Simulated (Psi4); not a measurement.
The aim was a calculation of disiloxane (H$_{6}$OSi$_{2}$), singlet, at a GFN2-xTB geometry with Psi4 with CCSD/3-21G.

Input for Psi4:
```
memory 2 GB

molecule mol {
0 1
Si    1.585546   -0.294653    0.093054
O    -0.003746   -0.028984   -0.031880
Si   -1.584141    0.305515   -0.081085
H     1.996361   -0.923911   -1.160282
H     2.222422    1.006205    0.290415
H     1.777237   -1.176698    1.242699
H    -2.213758   -0.474707    0.982498
H    -2.047572   -0.094735   -1.407977
H    -1.724385    1.743647    0.140125
}

set {
  basis 3-21g
  reference rhf
}

Energy('ccsd')
print_variables()
```

The log (banner, timings and long lists left out):

```
Traceback (most recent call last):
  File "psi4", line 375, in <module>
  File "<string>", line 30, in <module>

NameError: name 'Energy' is not defined

Printing out the relevant lines from the Psithon --> Python processed input file:
    H    -1.724385    1.743647    0.140125
    ""","mol")
    core.IO.set_default_namespace("mol")
    core.set_global_option("BASIS", "3-21g")
    core.set_global_option("REFERENCE", "rhf")
--> Energy('ccsd')
    print_variables()

!--------------------------------!
!                                !
!  name 'Energy' is not defined  !
!                                !
!--------------------------------!
```

Question: Diagnose this run.

Answer: The driver's name is misspelt. The program stops before any SCF cycle: `NameError: name 'Energy' is not defined`. Mend: energy(...).
```diff
-Energy('ccsd')
+energy('ccsd')
 print_variables()
```
The mended run converges to -653.04922 Eh.
